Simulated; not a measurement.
All-electron atom: Tl II in [Hg].

Calculated with a radial shooting solver on a logarithmic mesh with Libxc functionals: Dirac Kohn-Sham, SOGGA, spin-unpolarised, spherical densities, finite nucleus; Fermi nuclear charge, rms radius 5.4759 fm.

Energy parts (hartree):
| part | energy |
|---|---|
| total | -20277.2180 |
| kinetic | 23473.7814 |
| electron-nucleus | -51204.9783 |
| Hartree | 7829.4736 |
| exchange-correlation | -375.4948 |

Orbitals (lengths in bohr, moments of r in powers of bohr; <r^-3> diverges for s and p1/2; r(max) is where P^2 peaks; r(90%) holds 90 % of the orbital's charge):
| orbital | occ. | eigenvalue (hartree) | <r^4> | <r^-3> | r(max) | r(90%) |
|---|---|---|---|---|---|---|
| 1s1/2 | 2 | -3138.768 | 3.765e-07 | - | 0.01004 | 0.0299 |
| 2s1/2 | 2 | -558.6520 | 0.00005424 | - | 0.05838 | 0.107 |
| 2p1/2 | 2 | -536.5210 | 0.00003202 | - | 0.04280 | 0.0934 |
| 2p3/2 | 4 | -460.6590 | 0.00005095 | 22390 | 0.05040 | 0.105 |
| 3s1/2 | 2 | -133.5243 | 0.001963 | - | 0.1643 | 0.261 |
| 3p1/2 | 2 | -123.4888 | 0.001703 | - | 0.1531 | 0.252 |
| 3p3/2 | 4 | -106.6254 | 0.002396 | 5258 | 0.1685 | 0.275 |
| 3d3/2 | 4 | -89.97018 | 0.001576 | 921.7 | 0.1309 | 0.248 |
| 3d5/2 | 6 | -86.36729 | 0.001746 | 756.4 | 0.1351 | 0.255 |
| 4s1/2 | 2 | -29.99107 | 0.04339 | - | 0.3695 | 0.562 |
| 4p1/2 | 2 | -25.65894 | 0.04591 | - | 0.3672 | 0.571 |
| 4p3/2 | 4 | -21.55600 | 0.06382 | 1284 | 0.3986 | 0.620 |
| 4d3/2 | 4 | -14.46280 | 0.07453 | 203.4 | 0.3903 | 0.646 |
| 4d5/2 | 6 | -13.69716 | 0.08225 | 163.1 | 0.3999 | 0.662 |
| 4f5/2 | 6 | -4.53751 | 0.1338 | 35.23 | 0.3556 | 0.740 |
| 4f7/2 | 8 | -4.36849 | 0.1416 | 33.41 | 0.3601 | 0.751 |
| 5s1/2 | 2 | -5.06272 | 1.081 | - | 0.8089 | 1.25 |
| 5p1/2 | 2 | -3.60633 | 1.497 | - | 0.8501 | 1.36 |
| 5p3/2 | 4 | -2.86166 | 2.221 | 228.8 | 0.9284 | 1.50 |
| 5d3/2 | 4 | -0.88309 | 8.169 | 22.33 | 1.097 | 2.07 |
| 5d5/2 | 6 | -0.80180 | 9.722 | 17.23 | 1.132 | 2.16 |
| 6s1/2 | 2 | -0.59686 | 63.89 | - | 2.046 | 3.49 |
| 6p1/2 | 0 | -0.33684 | 170.8 | - | 2.467 | 4.48 |
| 6p3/2 | 0 | -0.28247 | 269.1 | 16.14 | 2.776 | 5.02 |

The highest occupied level is 6s1/2 at -16.241 eV. The density falls to 0.001 e/bohr^3 at r = 3.95 bohr. The electron density at the nucleus is 2.519e+06 e/bohr^3. Summed over all electrons, <r^2> = 52.04 bohr^2, which gives a Langevin (diamagnetic) susceptibility term of -41.2 x 10^-6 cm^3/mol.

The run behind this took 0.25 s on one thread (processor not recorded).
